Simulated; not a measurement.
The gradient vanishes at this geometry of [SnOCl]+ (point group C∞v).

```xyz
3

Sn     0.1432     0.0000    -0.0128
O      1.9343     0.0000    -0.1736
Cl    -2.0775     0.0000     0.1864
```
Charge +1, spin multiplicity 1.

Q: Minimum or saddle, according to PBE/def2-TZVP with def2 ECPs, restricted as run?

A: Minimum. Harmonic wavenumbers (cm⁻¹): 114, 114, 412, 854.
